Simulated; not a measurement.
Geometry optimisation, DFT PBE, scalar-relativistic, plane waves, PAW.

Input file:

```yaml
crystal:
  lattice:
    - [5.727565, 0.0, 0.0]
    - [4.295674, 7.440325, 0.0]
    - [0.0, 0.0, 18.014806]
  atoms:
    - { symbol: Al, position: [0.0, 0.0, 0.0555099] }
    - { symbol: Al, position: [0.5, 0.0, 0.0555099] }
    - { symbol: Al, position: [0.0, 0.3333333, 0.0555099] }
    - { symbol: Al, position: [0.5, 0.3333333, 0.0555099] }
    - { symbol: Al, position: [0.0, 0.6666667, 0.0555099] }
    - { symbol: Al, position: [0.5, 0.6666667, 0.0555099] }
    - { symbol: Al, position: [0.1666667, 0.1111111, 0.1853069] }
    - { symbol: Al, position: [0.6666667, 0.1111111, 0.1853069] }
    - { symbol: Al, position: [0.1666667, 0.4444444, 0.1853069] }
    - { symbol: Al, position: [0.6666667, 0.4444444, 0.1853069] }
    - { symbol: Al, position: [0.1666667, 0.7777778, 0.1853069] }
    - { symbol: Al, position: [0.6666667, 0.7777778, 0.1853069] }
    - { symbol: Al, position: [-0.1666667, 0.2222222, 0.315104] }
    - { symbol: Al, position: [0.3333333, 0.2222222, 0.315104] }
    - { symbol: Al, position: [-0.1666667, 0.5555556, 0.315104] }
    - { symbol: Al, position: [0.3333333, 0.5555556, 0.315104] }
    - { symbol: Al, position: [-0.1666667, 0.8888889, 0.315104] }
    - { symbol: Al, position: [0.3333333, 0.8888889, 0.315104] }
    - { symbol: Al, position: [0.0, 0.0, 0.444901] }
    - { symbol: Al, position: [0.5, 0.0, 0.444901] }
    - { symbol: Al, position: [0.0, 0.3333333, 0.444901] }
    - { symbol: Al, position: [0.5, 0.3333333, 0.444901] }
    - { symbol: Al, position: [0.0, 0.6666667, 0.444901] }
    - { symbol: Al, position: [0.5, 0.6666667, 0.444901] }
    - { symbol: S, position: [0.8528958, 0.542116, 0.5409332] }
    - { symbol: H, position: [0.6865905, 0.6394413, 0.5964431] }
basis:
  ecutwfc: 420.0
kpoints:
  mp_grid: { grid: [4, 3, 1] }
hamiltonian:
  xc: pbe
scf:
  occupations: { method: gaussian, width: 0.15 }
  lower_state_search: "off"
relax:
  f_tol: 0.03
  max_steps: 60
  adjacent_minimum: "off"
  constraints: [{ sites: [0, 1, 2, 3, 4, 5] }]
output:
  write_density: true
  write_potential: true
  elf: true
  volumetric_format: npy
```

Run as:

```bash
$ dft run input.yaml --threads 2 --pin off --max-ram 5120MiB --backend cpu --events-out ev --progress --plain --runs-dir out
```

**Question.** Where does it end, and by what steps?

**Answer.** The forces met the threshold. Limits of this set-up: coarse k mesh, thin slab, slab without dipole correction, odd electron count without spin, a typed lattice constant that wasn't relaxed here. After 14 steps the energy has fallen by 0.809 eV; H26 moved furthest, 1.49 Å. Parted: Al21–S25 (2.33 → 3.34 Å).

```csv
step,energy less start (eV),largest force component (eV/Å),accepted
0,0.0000,1.262,yes
1,-0.3274,0.894,yes
2,-0.4470,0.486,yes
3,-0.5070,0.175,yes
4,-0.5550,0.344,yes
5,-0.6134,0.524,yes
6,-0.6699,0.507,yes
7,-0.7197,0.489,yes
8,-0.7589,0.257,yes
9,-0.7852,0.137,yes
10,-0.7996,0.269,yes
11,-0.8008,0.119,yes
12,-0.8080,0.043,yes
13,-0.8085,0.062,yes
14,-0.8087,0.012,yes
```

```xyz
26
Lattice="5.7276 0.0000 0.0000 4.2957 7.4403 0.0000 0.0000 0.0000 18.0148" Properties=species:S:1:pos:R:3
Al 0.000 0.000 1.000
Al 2.864 0.000 1.000
Al 1.432 2.480 1.000
Al 4.296 2.480 1.000
Al 2.864 4.960 1.000
Al 5.728 4.960 1.000
Al 1.433 0.828 3.329
Al 4.291 0.825 3.333
Al 2.854 3.324 3.346
Al 5.739 3.317 3.348
Al 4.292 5.794 3.317
Al 7.156 5.773 3.345
Al -0.013 1.651 5.604
Al 2.854 1.665 5.578
Al 1.431 4.175 5.738
Al 4.293 4.142 5.626
Al 2.865 6.587 5.615
Al 5.712 6.585 5.616
Al -0.009 -0.046 7.944
Al 2.870 0.031 7.835
Al 1.412 2.409 7.877
Al 4.308 2.471 7.934
Al 2.888 4.918 8.150
Al 5.724 4.936 8.171
S 7.190 4.815 10.191
H 7.214 6.130 10.549
```

Whether the end is a true minimum wasn't checked by a vibrational analysis.

The run took 2.2 min on 2 threads of Intel(R) Xeon(R) Platinum 8488C (Sapphire Rapids), with other jobs on the host, peak memory 1.2 GiB.
